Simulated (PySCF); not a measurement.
## NMR data sheet: C7H12F2O

| Item | Value |
| --- | --- |
| Formula | C7H12F2O |
| SMILES | FC(F)OC1CCCCC1 |
| InChI | InChI=1S/C7H12F2O/c8-7(9)10-6-4-2-1-3-5-6/h6-7H,1-5H2 |
| Point group of the computed structure | C1 |
| Degrees of unsaturation | 1 |
| Carbon signals | 5 |
| Proton signals | 8 |

Structure with atom numbers: `[F:1][CH:2]([F:3])[O:4][CH:5]1[CH2:6][CH2:7][CH2:8][CH2:9][CH2:10]1`. Each H is labelled by its parent atom. Ha(C6), Ha(C7), Ha(C8), Ha(C9), Ha(C10) are cis to O4 on the ring; Hb(C6), Hb(C7), Hb(C8), Hb(C9), Hb(C10) are trans to O4 on the ring.

[PySCF 2.14.0 with density-fitted response routines: structure optimised with GFN2-xTB; shielding tensors at PBE0/pcSseg-1 (GIAO); averaged over atoms made equivalent by symmetry, fast rotation or ring inversion; in vacuum; one conformer; non-relativistic]

References, each an isolated molecule treated in the same way: ¹H, ¹³C vs TMS; ¹⁹F vs CFCl3; H2O for ¹⁷O.

```tsv
carbon	δC, type	δH (multiplicity)	HMBC from (2–3 bonds)	span of the C tensor (ppm)
C2	122.6, CH	6.49 (m)	H(C5)	34
C5	77.0, CH	4.21 (m)	H(C2), Hb(C6)/Hb(C10), Ha(C7)/Ha(C9), Ha(C6)/Ha(C10), Hb(C7)/Hb(C9)	78
C6/C10	37.6, CH2	Hb(C6) 2.20 (m); Ha(C6) 1.41 (m)	H(C5), Hb(C6)/Hb(C10), Ha(C7)/Ha(C9), Hb(C8), Ha(C6)/Ha(C10), Hb(C7)/Hb(C9), Ha(C8)	19
C7/C9	28.7, CH2	Hb(C7) 1.27 (m); Ha(C7) 1.84 (m)	H(C5), Hb(C6)/Hb(C10), Ha(C7)/Ha(C9), Hb(C8), Ha(C6)/Ha(C10), Hb(C7)/Hb(C9), Ha(C8)	13
C8	29.2, CH2	Ha(C8) 1.08 (m); Hb(C8) 1.66 (m)	Hb(C6)/Hb(C10), Ha(C7)/Ha(C9), Ha(C6)/Ha(C10), Hb(C7)/Hb(C9)	9
```

Other nuclei:
| atoms | nucleus | environment | δ (ppm) | σ (ppm) |
| --- | --- | --- | --- | --- |
| F1/F3 | ¹⁹F | fluorine of a CF2 group | -99.8 | 270.8 |
| O4 | ¹⁷O | ether oxygen | 140.9 | 195.2 |

- Carbon types of the structure: 2 × CH, 5 × CH2, which accounts for all hydrogens.
- δC 122.6: sp3 CH bonded to 2 F and O; 3 electronegative neighbours deshield it.
- δC 77.0: sp3 CH bonded to O; deshielded by the electronegative neighbour.
- δC 37.6, 29.2, 28.7: sp3 CH2 in a ring; saturated and bonded to C and H only.
- δH 6.49: hydrogen on an sp3 CH bonded to 2 F and O; its carbon carries F and O, which withdraws density.
- δH 4.21: hydrogen on an sp3 CH bonded to O; its carbon carries O, which withdraws density.

Splittings by ¹⁹F in the carbon and heteronuclear signals aren't shown, as no couplings were computed. Shifts are as computed. Against solution values, carbons near 30 ppm lie about +3 ppm off and those near 130 ppm about +5 ppm. Of 1211 compounds with measured shifts, 218 miss one by over three times the rms of a fit or turn the order of signals round; such compounds aren't used in these exercises. Unscaled 19F shifts against computed CFCl3 carry errors that often reach 10 to 50 ppm. Experimental scales use liquid or dissolved standards, which lie at an offset from isolated H2O (liquid H2O: subtract about 36 ppm). No couplings were computed; multiplicities are counted from neighbouring protons, with m where these are inequivalent, close in shift, in a saturated or five-membered ring or joined by F or P, and br s for small geminal =CH2 splittings.

Cost: the PBE0/pcSseg-1 NMR shielding run behind this (22 atoms in its input) took 50 s of wall time on one thread (processor not recorded).
